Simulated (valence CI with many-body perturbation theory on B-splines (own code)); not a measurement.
## E1 transitions of Mc102+

Method: configuration interaction combined with many-body perturbation theory (CI+MBPT): three valence electrons over a frozen Dirac-Fock core [Ne], a basis of 11 s, 11 p, 10 d, 8 f, 5 g, 2 h functions for each j, with the one-electron correlation potential Σ1 (screened to all orders), the two-electron term Σ2, the three-electron term Σ3, Breit, model QED; selected single and double excitations, second order for the rest, scaled by the run's own slope (own B-spline code, finite nucleus).

No measured spectrum was set against this ion. As an estimate, large intervals hold to a few tenths of a per cent, small ones and those within an open d or f shell to about a per cent. The start configuration was taken from a lighter ion of the sequence.

Lines 151 to 200 of 568 in falling wavelength, among levels below 13136 eV, chosen from the strongest by gf and those to the six lowest levels. Wavelengths and rates use the calculated energies. Electric multipoles are in the length gauge with retardation, E1 and E2 with the static RPA response of the core. Weak lines are less certain than strong ones. Lines between different terms over intervals too small for the method are left out, as are lines whose strength nearly cancels. The highest levels of a list are the least certain.

Levels are named by their leading jj configuration (3d3/2^4 stands for four electrons in 3d with j = 3/2), which in mixed levels can hold well under half, so a name can repeat and another be missing. Letters in brackets count levels of one name in rising energy.

| λ vac (nm) | Upper | Lower | A (s⁻¹) | S (a.u.) |
| --- | --- | --- | --- | --- |
| 0.8020 | (3s 3p1/2 4p3/2) J=1/2 | (3s 3p1/2 4s) J=1/2 [b] | 3.71e+13 | 1.89e-02 |
| 0.8012 | (3s 3p1/2 4d3/2) J=3/2 [b] | (3s 3p1/2 4p1/2) J=1/2 [b] | 2.24e+13 | 2.28e-02 |
| 0.8007 | (3p1/2^2 4p3/2) J=3/2 | (3p1/2^2 4s) J=1/2 | 4.12e+13 | 4.17e-02 |
| 0.8001 | (3s 3p1/2 4d3/2) J=1/2 | (3s 3p1/2 4p1/2) J=1/2 [b] | 3.48e+13 | 1.76e-02 |
| 0.7941 | (3s 3p1/2 4p3/2) J=5/2 | (3s 3p1/2 4s) J=3/2 | 4.46e+13 | 6.61e-02 |
| 0.7937 | (3s 3p1/2 4p3/2) J=3/2 [a] | (3s 3p1/2 4s) J=1/2 [a] | 4.39e+13 | 4.33e-02 |
| 0.7928 | (3s^2 4p3/2) J=3/2 | (3s^2 4s) J=1/2 | 4.64e+13 | 4.56e-02 |
| 0.7924 | (3p1/2^2 4d3/2) J=3/2 | (3p1/2^2 4p1/2) J=1/2 | 2.76e+13 | 2.71e-02 |
| 0.7910 | (3s^2 4d3/2) J=3/2 | (3s^2 4p1/2) J=1/2 | 4.28e+13 | 4.19e-02 |
| 0.7901 | (3s 3p1/2 4p3/2) J=3/2 [b] | (3s 3p1/2 4s) J=3/2 | 2.09e+13 | 2.04e-02 |
| 0.7862 | (3s 3p1/2 4d3/2) J=5/2 | (3s 3p1/2 4p1/2) J=3/2 | 4.16e+13 | 5.99e-02 |
| 0.7859 | (3s 3p1/2 4d3/2) J=3/2 [a] | (3s 3p1/2 4p1/2) J=1/2 [a] | 4.15e+13 | 3.98e-02 |
| 0.7830 | (3s 3p1/2 4d3/2) J=3/2 [b] | (3s 3p1/2 4p1/2) J=3/2 | 2.03e+13 | 1.92e-02 |
| 0.7766 | (3s 3p1/2 4f5/2) J=3/2 | (3p1/2^2 4p1/2) J=1/2 | 1.63e+13 | 1.51e-02 |
| 0.7610 | (3s 3p1/2 4d5/2) J=3/2 | (3p1/2^2 4s) J=1/2 | 3.98e+12 | 3.46e-03 |
| 0.3869 | (3s^2 3p3/2) J=3/2 | (3s 3p1/2^2) J=1/2 | 1.61e+11 | 1.84e-05 |
| 0.3274 | (3p3/2 3d3/2 3d5/2) J=9/2 [a] | (3s 3d3/2 3d5/2) J=7/2 [b] | 1.30e+13 | 2.25e-03 |
| 0.3272 | (3p3/2^2 3d5/2) J=7/2 | (3s 3p3/2 3d5/2) J=5/2 [b] | 5.84e+13 | 8.08e-03 |
| 0.3264 | (3p3/2 3d3/2 3d5/2) J=7/2 [a] | (3s 3d3/2 3d5/2) J=7/2 [b] | 2.33e+13 | 3.20e-03 |
| 0.3260 | (3s 3p1/2 3p3/2) J=3/2 [a] | (3s^2 3p1/2) J=1/2 | 2.33e+12 | 1.59e-04 |
| 0.3258 | (3s 3p3/2 3d3/2) J=5/2 [a] | (3s^2 3d3/2) J=3/2 | 1.74e+13 | 1.78e-03 |
| 0.3258 | (3p3/2 3d3/2 3d5/2) J=3/2 [a] | (3s 3d3/2 3d5/2) J=3/2 [b] | 4.23e+13 | 2.88e-03 |
| 0.3257 | (3p3/2 3d3/2 3d5/2) J=5/2 [b] | (3s 3d3/2 3d5/2) J=3/2 [b] | 2.36e+13 | 2.41e-03 |
| 0.3255 | (3p3/2^2 3d3/2) J=1/2 | (3s 3p3/2 3d3/2) J=1/2 [c] | 1.10e+14 | 3.76e-03 |
| 0.3251 | (3p1/2 3p3/2 3d5/2) J=7/2 [a] | (3s 3p1/2 3d5/2) J=5/2 [b] | 1.10e+13 | 1.49e-03 |
| 0.3251 | (3s 3p3/2 3d5/2) J=5/2 [a] | (3s^2 3d5/2) J=5/2 | 3.49e+13 | 3.55e-03 |
| 0.3250 | (3p3/2^2 3d5/2) J=1/2 | (3s 3p3/2 3d5/2) J=3/2 [b] | 9.93e+13 | 3.36e-03 |
| 0.3245 | (3p3/2 3d3/2 3d5/2) J=5/2 [a] | (3s 3d3/2 3d5/2) J=5/2 [b] | 9.71e+13 | 9.82e-03 |
| 0.3243 | (3p3/2^2 3d3/2) J=7/2 | (3s 3p3/2 3d3/2) J=5/2 [b] | 3.41e+14 | 4.59e-02 |
| 0.3243 | (3p3/2^2 3d5/2) J=7/2 | (3s 3p3/2 3d5/2) J=7/2 [b] | 5.59e+13 | 7.53e-03 |
| 0.3242 | (3s 3p3/2^2) J=5/2 | (3s^2 3p3/2) J=3/2 | 6.67e+13 | 6.73e-03 |
| 0.3242 | (3p3/2^2 3d5/2) J=9/2 | (3s 3p3/2 3d5/2) J=7/2 [b] | 2.05e+14 | 3.45e-02 |
| 0.3241 | (3p3/2 3d3/2 3d5/2) J=9/2 [a] | (3s 3d3/2 3d5/2) J=7/2 [a] | 1.11e+14 | 1.86e-02 |
| 0.3240 | (3p1/2 3p3/2^2) J=3/2 | (3s 3p1/2 3p3/2) J=1/2 | 1.02e+14 | 6.85e-03 |
| 0.3240 | (3p3/2^2 3d3/2) J=3/2 [a] | (3s 3p3/2 3d3/2) J=3/2 [b] | 5.67e+13 | 3.80e-03 |
| 0.3238 | (3p1/2 3p3/2 3d5/2) J=3/2 [a] | (3s 3p1/2 3d5/2) J=3/2 | 7.79e+13 | 5.22e-03 |
| 0.3237 | (3p3/2 3d3/2 3d5/2) J=7/2 [b] | (3s 3d3/2 3d5/2) J=7/2 [b] | 9.76e+13 | 1.31e-02 |
| 0.3237 | (3p3/2 3d3/2 3d5/2) J=7/2 [b] | (3s 3d3/2 3d5/2) J=5/2 [b] | 1.30e+14 | 1.74e-02 |
| 0.3237 | (3p3/2 3d3/2 3d5/2) J=11/2 | (3s 3d3/2 3d5/2) J=9/2 | 2.99e+14 | 6.02e-02 |
| 0.3237 | (3p3/2 3d3/2^2) J=7/2 | (3s 3d3/2^2) J=5/2 | 3.52e+14 | 4.71e-02 |
| 0.3236 | (3p3/2 3d3/2^2) J=5/2 | (3s 3d3/2^2) J=5/2 | 4.63e+13 | 4.65e-03 |
| 0.3234 | (3p1/2 3p3/2 3d5/2) J=7/2 [a] | (3s 3p1/2 3d5/2) J=7/2 | 1.45e+13 | 1.94e-03 |
| 0.3234 | (3p3/2^2 3d5/2) J=1/2 | (3s 3p3/2 3d5/2) J=1/2 | 4.43e+13 | 1.48e-03 |
| 0.3233 | (3p1/2 3p3/2 3d3/2) J=5/2 [b] | (3s 3p1/2 3d3/2) J=3/2 [b] | 1.13e+14 | 1.13e-02 |
| 0.3233 | (3p1/2 3p3/2^2) J=5/2 | (3s 3p1/2 3p3/2) J=3/2 [b] | 5.30e+13 | 5.30e-03 |
| 0.3232 | (3p3/2 3d3/2 3d5/2) J=5/2 [c] | (3s 3d3/2 3d5/2) J=3/2 [b] | 6.38e+13 | 6.38e-03 |
| 0.3232 | (3s 3p1/2 3d3/2) J=3/2 [a] | (3s 3p1/2^2) J=1/2 | 1.14e+12 | 7.58e-05 |
| 0.3232 | (3p1/2 3p3/2 3d5/2) J=5/2 [a] | (3s 3p1/2 3d5/2) J=5/2 [b] | 5.57e+13 | 5.57e-03 |
| 0.3231 | (3s 3p3/2 3d5/2) J=3/2 [a] | (3s^2 3d5/2) J=5/2 | 2.26e+13 | 1.50e-03 |
| 0.3229 | (3p1/2 3p3/2 3d5/2) J=9/2 | (3s 3p1/2 3d5/2) J=7/2 | 6.42e+13 | 1.07e-02 |

Cost: the calculation behind this needed 44 s of wall time on one thread of AMD EPYC 9R45 (Zen 5). The host was shared with other jobs, which can slow a run.
